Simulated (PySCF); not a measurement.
**Two-dimensional NMR puzzle**

Compound of formula C$_{5}$H$_{12}$O$_{3}$. Correlations simulated from computed shifts and the bond graph:

HSQC (one-bond C–H):
```
  δH     δC
4.86  101.6
3.61   73.3
3.55   59.8
3.52   52.9
```

COSY cross peaks (H two or three bonds apart, from the bond graph; peaks can be absent where the dihedral angle is near 90°):
```
  δH    δH
4.86  3.61
```

HMBC (two and three bonds, from the bond graph; two-bond peaks within aromatic rings are usually weak or absent):
```
  δH           δC
4.86   73.3, 52.9
3.61  101.6, 59.8
3.55         73.3
3.52        101.6
```

- shieldings: GIAO PBE0/pcSseg-1
- GFN2-xTB geometry
- code: PySCF 2.14
- single conformer, isolated molecule, fast rotation and ring inversion assumed for equivalent nuclei, non-relativistic

Chemical shifts δ = σref − σ; TMS for ¹H, ¹³C, all at this level.

Exchangeable hydrogens are left out of these lists.

Task: Work out the connectivity.

Result: `COCC(OC)OC`.

Atom-mapped SMILES (the numbers label the heavy atoms): `[CH3:1][O:2][CH2:3][CH:4]([O:5][CH3:6])[O:7][CH3:8]`. Each H is labelled by its parent atom.

δC 101.6 is C4, an sp3 carbon bearing two oxygens (δH 4.86). δC 73.3 is C3, an sp3 CH2 bonded to O (δH 3.61). δC 59.8 is C1, a methyl carbon bonded to O (δH 3.55). δC 52.9 is C6/C8, a methyl carbon bonded to O (δH 3.52). COSY links 4.86–3.61.

The data come from this structure; uniqueness wasn't tested.

Shifts are as computed. Against solution values, carbons near 30 ppm lie about +3 ppm off and those near 130 ppm about +5 ppm (rms about the fit 2.1 ppm; single classes can miss by 10 ppm). Of 1328 compounds with measured shifts, 309 miss one by over three times the rms of a fit or turn the order of signals round; such compounds aren't used in these exercises. Signals without a measured value on file couldn't be tested in this way; 1H shifts scatter by 0.2 ppm about their fit, and single ones miss by 0.5 ppm.

Cost: the PBE0/pcSseg-1 NMR shielding run behind this (20 atoms in its input) took 39 s of wall time on one thread of Arm Neoverse V1, with a peak memory of 0.82 GiB. The host was shared with other jobs, which can slow a run.
